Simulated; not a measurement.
Species: Db I. Configuration: [Rn] 5f14 6d3 7s2. Calculated with a radial shooting solver on a logarithmic mesh with Libxc functionals: Dirac Kohn-Sham, B86b exchange with PBE correlation, spin-unpolarised, spherical densities, finite nucleus; open shells are shared between the two j in proportion to 2j + 1; Fermi nuclear charge, rms radius 5.96 fm (estimated from 0.836 A^(1/3) + 0.57 fm).

Radial electron density D(r) = 4 pi r^2 rho(r):

r (bohr)  D(r) (e/bohr)
0.002559          120.1
0.003609          150.4
0.005051          172.5
0.007068          178.6
0.00989           167.2
0.01384           153.3
0.01937           163.0
0.0271            197.1
0.03792           207.3
0.05307           177.3
0.07426           185.6
0.1047            208.1
0.1466            152.3
0.2051            153.0
0.287             137.5
0.4016            67.61
0.562             60.81
0.7865            42.80
1.101             22.18
1.54              9.668
2.155             3.663
3.016             1.672
4.254            0.5794
5.952            0.1029
8.329          0.008212
11.66         0.0002782

D(r) has 5 maxima, at r = 0.00663, 0.0345, 0.0983, 0.235, 0.536 bohr, and minima at 0.0149, 0.0603, 0.171, 0.475 bohr, inside which lie 2.17, 10.67, 30.39, 63.74 electrons.

The run behind this needed 0.22 s on one thread (processor not recorded).
